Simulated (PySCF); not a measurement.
**Nuclear quadrupole coupling in `N[SiH2]NCCC(F)F`**

Compound: C3H10F2N2Si.
Numbering: `[NH2:1][SiH2:2][NH:3][CH2:4][CH2:5][CH:6]([F:7])[F:8]` (hydrogens: H9, H10 on N1; H11, H12 on Si2; H13 on N3; H14, H15 on C4; H16, H17 on C5; H18 on C6)

Geometry (GFN2-xTB, Å), atoms numbered from 1 in this order:
```xyz
18
C3H10F2N2Si angstrom
N      3.3180    0.7138    0.0696
Si     1.9925   -0.3808   -0.0605
N      0.8017    0.5655   -0.8664
C     -0.5102    0.0725   -1.1710
C     -1.4705    0.1349    0.0305
C     -2.8380   -0.4310   -0.3083
F     -3.4068    0.2416   -1.3405
F     -2.7496   -1.7239   -0.7080
H      3.5975    1.2103   -0.7618
H      4.1375    0.3873    0.5534
H      2.1575   -1.5767   -0.8961
H      1.7193   -0.7788    1.3295
H      0.7959    1.5546   -0.6656
H     -0.4149   -0.9664   -1.4918
H     -0.9389    0.6508   -1.9975
H     -1.0529   -0.4408    0.8569
H     -1.5995    1.1700    0.3518
H     -3.5475   -0.3965    0.5345
```

Field gradients from the PBE0/pcSseg-1 density (PySCF, non-relativistic), principal values in atomic units, ordered |Vxx| ≤ |Vyy| ≤ |Vzz|:

| atom | Vxx | Vyy | Vzz |
| --- | --- | --- | --- |
| N1 | 0.2866 | 0.6089 | -0.8956 |
| N3 | 0.3155 | 0.7033 | -1.0188 |

Q: Find the asymmetry η = (Vxx − Vyy)/Vzz and the couplings χ = eQV/h (234.96 MHz × Q in barn × V in au), with Q(14N) = 0.02044 b.

A: 
| atom | environment | nucleus | η | χzz (MHz) | χxx (MHz) | χyy (MHz) |
| --- | --- | --- | --- | --- | --- | --- |
| N1 | silicon-bound nitrogen | 14N | 0.36 | -4.301 | 1.377 | 2.925 |
| N3 | silicon-bound nitrogen | 14N | 0.38 | -4.893 | 1.515 | 3.378 |

The tensor is traceless: Vxx + Vyy + Vzz = 0.

Q: What is Vzz at N1 in SI units (1 au = 9.71736 × 10²¹ V/m²)?

A: -0.8956 au = -8.703 × 10²¹ V/m².

Q: And the gradient at the other heavy atoms, for which no coupling is worked out here?

A: 
```tsv
atom	environment	Vzz (au)	η
Si2	SiH2 silicon	0.277	0.65
C4	sp3 carbon bound to nitrogen	0.210	0.68
C5	chain CH2 carbon	0.064	0.33
C6	CHF2 carbon	-0.550	0.73
F7	fluorine of a CF2 group	2.893	0.10
F8	fluorine of a CF2 group	2.892	0.10
```

Q: What couplings would deuterons (Q(2H) = 0.00286 b) have in place of the hydrogens, at this geometry?

A: 
```json
{"atom": "H9", "bonded to": "N1", "bond length (Å)": "1.008", "Vzz (au)": "0.4271", "η": "0.15", "χzz (kHz)": "287"}
{"atom": "H10", "bonded to": "N1", "bond length (Å)": "1.006", "Vzz (au)": "0.4330", "η": "0.16", "χzz (kHz)": "291"}
{"atom": "H11", "bonded to": "Si2", "bond length (Å)": "1.468", "Vzz (au)": "0.1554", "η": "0.04", "χzz (kHz)": "104"}
{"atom": "H12", "bonded to": "Si2", "bond length (Å)": "1.471", "Vzz (au)": "0.1535", "η": "0.04", "χzz (kHz)": "103"}
{"atom": "H13", "bonded to": "N3", "bond length (Å)": "1.009", "Vzz (au)": "0.4183", "η": "0.18", "χzz (kHz)": "281"}
{"atom": "H14", "bonded to": "C4", "bond length (Å)": "1.091", "Vzz (au)": "0.2961", "η": "0.05", "χzz (kHz)": "199"}
{"atom": "H15", "bonded to": "C4", "bond length (Å)": "1.096", "Vzz (au)": "0.2897", "η": "0.03", "χzz (kHz)": "195"}
{"atom": "H16", "bonded to": "C5", "bond length (Å)": "1.090", "Vzz (au)": "0.3024", "η": "0.04", "χzz (kHz)": "203"}
{"atom": "H17", "bonded to": "C5", "bond length (Å)": "1.091", "Vzz (au)": "0.3025", "η": "0.04", "χzz (kHz)": "203"}
{"atom": "H18", "bonded to": "C6", "bond length (Å)": "1.102", "Vzz (au)": "0.2670", "η": "0.04", "χzz (kHz)": "179"}
```

The structure is a single GFN2-xTB conformer in the gas phase; no vibrational or solvent corrections. GFN2-xTB bond lengths can be off by several hundredths of an ångström, more for odd bonds, and the gradients follow them. With a basis this small, the couplings can be 20 % off.

The PBE0/pcSseg-1 NMR shielding run behind this (18 atoms in its input) needed 48 s of wall time on one thread of Arm Neoverse N1, with a peak memory of 0.84 GiB. The host was shared with other jobs, which can slow a run.
